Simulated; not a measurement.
Reactions of CH₄O₂Zn, SMILES `C[O][Zn][OH]`.

Calculated with an electronic-structure code (gas phase, PBE0-D4/def2-TZVP geometries, no zero-point term in ΔE). CCSD(T)/CBS adds triple-zeta CCSD(T) − MP2 to the extrapolated MP2 energy (def2 sets, frozen cores). This one scheme is used for every species. Functionals use def2-TZVPP. Scalar relativity is left out up to krypton. Each species was taken in one conformer, which may not be the lowest.

```tsv
reaction	CCSD/CBS(def2) (kcal/mol)	ωB97M-V (kcal/mol)	PBE-D4 (kcal/mol)	r2SCAN-D4 (kcal/mol)
`C[O][Zn][OH]` + H₂S → `[OH][Zn][SH]` + CH₃OH	-17.0	-17.1	-16.7	-16.6
`C[O][Zn][OH]` + silanol → `C[O][Zn][O][SiH3]` + H₂O	-6.3	-5.0	-3.7	-4.6
`C[O][Zn][OH]` + CH₃SH → `C[S][Zn][OH]` + CH₃OH	-13.8	-14.0	-14.2	-13.7
`C[O][Zn][OH]` + `FCCCS` → `C[O][Zn][F]` + `OCCCS`	-5.7	-4.3	-3.9	-4.0
`C[O][Zn][OH]` + BH₃ → `[BH2][Zn][OH]` + CH₃OH	7.5	5.2	3.1	5.6
`C[O][Zn][OH]` + `COB(O)S` → `[OH][Zn][SH]` + `COB(O)OC`	-33.2	-33.0	-29.6	-31.4
`C[O][Zn][OH]` + H–F → `C[O][Zn][F]` + H₂O	-8.1	-7.8	-7.0	-7.6
`C[O][Zn][OH]` + NH₃ → `[NH2][Zn][OH]` + CH₃OH	3.1	2.5	2.5	3.2
`C[O][Zn][OH]` + H₂ → `C[O][ZnH]` + H₂O	1.5	0.0	0.8	1.7
`C[O][Zn][OH]` + NH₃ → `C[O][Zn][NH2]` + H₂O	5.1	4.9	4.6	5.3
```

(1) Give the CCSD(T)/CBS values in the same order. (Estimate.)

Largest T1 diagnostic: 0.017, for `C[O][Zn][F]`.

Answers

(1) The program gave: -16.9, -6.1, -13.9, -5.3, 7.3, -32.2, -7.5, 3.0, 2.3, 4.9 kcal/mol.

Wall times of runs on species here: PBE0-D4/def2-TZVP vibrational analysis (18 runs), 0.15 s to 2.9 min each. They ran on 2 to 4 threads of various AMD EPYC, Arm Neoverse and Intel Xeon processors (where recorded), plus one NVIDIA H100 GPU for one of the runs. Some shared hosts and GPUs; development build.
